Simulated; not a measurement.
Al(H)2(Cl)(MeCN) (C₂H₅AlClN), SMILES CC#N.[AlH2][Cl] (of its parts, which are bonded in the computed structure), neutral, multiplicity 1.

Geometry optimised at B3LYP-D3(BJ)/def2-SVP. The structure was generated by enumeration; whether it is a known compound was not checked.

Two levels are set side by side: PBE/def2-SVPD and PBE0/def2-SVPD. Energy differences of separate SCF runs at the same geometry; the states with an electron removed or added have multiplicity 2 and 2. Differences are taken from unrounded values.

```csv
quantity,PBE0,PBE,PBE minus PBE0
vertical ionisation energy (eV),9.39,9.02,-0.37
vertical singlet–triplet gap (eV),5.69,5.13,-0.56
```
